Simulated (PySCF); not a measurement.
C$_{2}$H$_{2}$F (SMILES C=[C]F), doublet, at a GFN2-xTB geometry; TPSS/cc-pVDZ (PySCF).

This input is right and runs as meant.

Here is a job for PySCF.
```python
from pyscf import gto, scf, dft

mol = gto.M(
    atom='''
C     0.012696    0.411719   -0.011371
C     1.198734   -0.111003   -0.027853
F    -1.191043   -0.126046    0.034014
H     1.379855   -1.185187   -0.003696
H     2.070948    0.515299   -0.067086
''',
    basis='cc-pvdz',
    charge=0,
    spin=1,
    verbose=4,
)

mf = dft.UKS(mol)
mf.xc = 'tpss'
mf.kernel()
```

It converges to -177.17164 Eh.

Edit:
```diff
 mf = dft.UKS(mol)
-mf.xc = 'tpss'
+mf.xc = 'tpss,'
 mf.kernel()
```

Question: Predict the outcome of the edited job.

Answer: A comma was put behind the name, which keeps the exchange part alone. The run ends without an error, but with the wrong result: -176.41449 Eh against -177.17164 Eh for the correct input (475.1 kcal/mol). Signs: functional in use tpss, in place of tpss; <S^2> 0.77 in place of 0.76.

Edit:
```diff
 mf = dft.UKS(mol)
-mf.xc = 'tpss'
+mf.xc = ',tpss'
 mf.kernel()
```

Question: What does the program do after this edit?

Answer: A comma was put ahead of the name, which keeps the correlation part alone. The run ends without an error, but with the wrong result: -156.45861 Eh against -177.17164 Eh for the correct input (20.71 Eh). Signs: functional in use ,tpss in place of tpss; <S^2> 0.75 in place of 0.76.
